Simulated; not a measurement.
`CB[SiH](C)N` → `BC` + `C[Si]N`  (silylene formation by 1,1-elimination)

Calculated with an electronic-structure code (gas phase, PBE0-D4/def2-TZVP geometries, no zero-point term in ΔE). CCSD(T)/CBS adds triple-zeta CCSD(T) − MP2 to the extrapolated MP2 energy (def2 sets, frozen cores). This one scheme is used for every species. Functionals use def2-TZVPP. B3LYP here is the variant with VWN-RPA as its local correlation; programs differ in this. One conformer a species, not always the lowest.

(1) Is it downhill or uphill in electronic energy at CCSD(T)/CBS, and by how much? (Estimate.)

(2) What do these levels give: B3LYP-D4, r2SCANh-D4, r2SCAN0-D4, BHLYP-D4, PBE-QIDH, revPBE, r2SCAN0, BHLYP, LC-ωPBE, HF/def2-TZVPP, SCS-MP2/def2-QZVPP, HF/CBS(def2)? (An estimate is asked.)

Largest T1 diagnostic among the species: 0.013.

Results:

(1) Computed: Uphill: ΔE = +133.0 kJ/mol.

(2) Computed: B3LYP-D4 125.8, r2SCANh-D4 147.7, r2SCAN0-D4 150.5, BHLYP-D4 137.4, PBE-QIDH 146.4, revPBE 111.5, r2SCAN0 146.9, BHLYP 125.1, LC-ωPBE 149.6, HF/def2-TZVPP 117.4, SCS-MP2/def2-QZVPP 131.4, HF/CBS(def2) 117.0 kJ/mol.

The D4 term adds +14.8 kJ/mol with B3LYP and +8.6 kJ/mol with PBE0; it sums over pairs of atoms, weighted by their polarisabilities, and B3LYP, whose exchange is more repulsive, gets the larger term. At CCSD(T), def2-SVP lies −16.4 kJ/mol from the extrapolated value and def2-TZVPP −4.2 kJ/mol. In def2-TZVPP, CCSD(T) changes the Hartree–Fock value by +11.3 kJ/mol (the triples alone add +1.2 kJ/mol) and MP2 changes it by +19.7 kJ/mol.

Wall-clock times of runs on species here (7 to 15 atoms): CCSD(T)/def2-SVP single point (3 runs), 0.81 to 13 s each; PBE0-D4/def2-TZVP vibrational analysis (3 runs), 38 s to 4.3 min each. They ran on 2 to 4 threads of Arm Neoverse V2 (where recorded). Some hosts were shared, so the times are rough. The program was a development build.
